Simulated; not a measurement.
C$_{3}$H$_{8}$Ge, SMILES `C1[CH2][GeH2][CH2]1`. Charge 0, multiplicity 1. Geometry: relaxed with PBE0-D4/def2-TZVP.

```xyz
12

C    -0.101   -1.075    0.204
C     0.261    0.054    1.197
Ge   -0.188    1.348   -0.229
C     0.059   -0.375   -1.166
H    -1.147   -1.360    0.345
H     0.496   -1.986    0.318
H    -0.280    0.057    2.142
H     1.333    0.086    1.405
H    -1.642    1.859   -0.197
H     0.759    2.529   -0.524
H    -0.630   -0.686   -1.950
H     1.080   -0.450   -1.546
```

(1) What is the dipole moment at r2SCAN/def2-TZVPP? (Estimate.)

(2) And with PBE, B3LYP, ωB97M-V? (An estimate is asked.)

(3) Give the Mulliken charges with r2SCAN, B3LYP, PBE in def2-TZVPP. (An estimate is asked.)

## Answers

(1) The calculation gave: 0.46 D, with components (0.15, -0.43, 0.07) D in this frame, pointing from negative to positive charge.

(2) The calculation gave: PBE 0.48 D, B3LYP 0.41 D, ωB97M-V 0.34 D.

(3) Computed: 
```
atom  r2SCAN  B3LYP    PBE
  C1    0.01  -0.09  -0.09
  C2   -0.24  -0.30  -0.27
 Ge3    0.20   0.22   0.18
  C4   -0.24  -0.30  -0.27
  H5    0.04   0.08   0.08
  H6    0.02   0.07   0.06
  H7    0.07   0.10   0.09
  H8    0.07   0.09   0.09
  H9   -0.03  -0.03  -0.03
 H10   -0.03  -0.03  -0.03
 H11    0.07   0.10   0.09
 H12    0.07   0.09   0.09
```

B3LYP here is the variant with VWN-RPA as its local correlation; programs differ in this.

Wall-clock times of runs on this molecule (12 atoms): PBE0-D4/def2-TZVPP single point, 3.6 s; wB97M-V/def2-TZVPP single point, 13 s; PBE0-D4/def2-TZVP relaxation, 29 s. They ran on 4 threads of Arm Neoverse V1. The hosts were shared, so the times are rough. The program was a development build.
